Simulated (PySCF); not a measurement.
Al(H)2(Cl)(HOMe) (CH6AlClO), SMILES CO.[AlH2][Cl] (of its parts, which are bonded in the computed structure), neutral, multiplicity 1.

Geometry: r2SCAN-D4/def2-SVP. The structure was generated by enumeration; whether it is a known compound was not checked.

Computed with r2SCAN-D4/def2-SVP run with PySCF.

Frequencies are harmonic and unscaled.

```tsv
mode	ν (cm⁻¹)	IR (km/mol)	Raman (Å⁴/amu)	depolarisation	moving atoms (share of kinetic energy)
1	72	0.9	0.8	0.74	H 27 %, C 26 %, O 17 %, Cl 17 %, Al 14 %
2	98	12.3	0.4	0.75	H 81 %, O 9 %
3	145	3.6	0.5	0.74	H 31 %, Cl 22 %, C 22 %, O 18 %
4	233	3.9	0.9	0.74	H 38 %, O 33 %, Al 13 %, Cl 9 %
5	356	101.0	2.0	0.70	H 59 %, Al 17 %, O 16 %
6	416	17.4	1.2	0.29	H 37 %, O 34 %, Al 24 %
7	493	39.6	7.8	0.28	Al 43 %, Cl 38 %, H 18 %
8	520	12.5	10.1	0.75	H 81 %, O 8 %
9	531	101.2	6.6	0.72	H 78 %, Al 16 %
10	716	408.9	7.7	0.75	H 89 %, Al 9 %
11	793	305.9	12.1	0.74	H 93 %
12	1029	56.7	10.5	0.29	C 47 %, O 38 %, H 14 %
13	1094	78.3	3.4	0.64	H 84 %, C 8 %
14	1172	0.9	2.4	0.72	H 78 %, C 17 %
15	1344	34.8	1.6	0.71	H 75 %, C 14 %, O 11 %
16	1453	0.4	8.7	0.67	H 90 %, C 9 %
17	1474	8.8	14.7	0.72	H 96 %
18	1479	8.7	14.9	0.72	H 96 %
19	1905	268.0	68.4	0.23	H 96 %
20	1916	186.5	166.3	0.09	H 98 %
21	3051	29.9	127.2	0.03	H 98 %
22	3166	9.9	68.0	0.70	H 90 %, C 10 %
23	3196	0.1	32.9	0.74	H 90 %, C 10 %
24	3810	123.5	74.5	0.21	H 94 %
```
